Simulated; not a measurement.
Pulling on the Br1–F2 bond in BrF (multiplicity 1 held). Energies count from the point at 1.774 Å.


R- and RO- levels are restricted; in cc, def2 and unpolarised 6-31G sets they are followed outwards from rest. Unrestricted levels (U-) break spin symmetry where that is lower. Active spaces are followed from rest. Levels need not reach the same state.

Frozen-core correlation. Filled d and f shells under p-block atoms count as core.

Run with an electronic-structure code (Gaussian basis) for Hartree–Fock, density functionals and correlated methods.

```tsv
level	energy at R = 7.097 Å (kJ/mol)
R-HF/cc-pVDZ	801.9
U-SCS-MP2/cc-pVDZ	___
U-CCSD/cc-pVDZ	174.3
R-CCSD(T)/cc-pVDZ	81.4
U-CCSD(T)/cc-pVDZ	186.2
CASSCF(14,8)/cc-pVDZ	___
FIC-NEVPT4(SD) on CASSCF(14,8)/cc-pVDZ	183.5
FIC-MRCISD on CASSCF(14,8)/cc-pVDZ	175.9
FIC-MRCISD+Q on CASSCF(14,8)/cc-pVDZ	181.6
```

The R-CCSD(T) value, far below U-CCSD(T) and FIC-MRCISD+Q, is a failure of coupled cluster on a closed-shell reference once the bond is broken, not the bond's true energy.

What belongs in the gaps?


- U-SCS-MP2/cc-pVDZ, energy at R = 7.097 Å (kJ/mol): 193.8
- CASSCF(14,8)/cc-pVDZ, energy at R = 7.097 Å (kJ/mol): 128.1

Doubts at one or more of the structures used: a restricted determinant that unrestricted orbitals would lower (R-HF/cc-pVDZ, R-CCSD(T)/cc-pVDZ); a spin-contaminated determinant (U-SCS-MP2/cc-pVDZ, U-CCSD/cc-pVDZ, U-CCSD(T)/cc-pVDZ); other coupled-cluster roots lie near (R-CCSD(T)/cc-pVDZ); T1 above 0.05 (R-CCSD(T)/cc-pVDZ).

The program is a quantum-chemistry and plane-wave code.
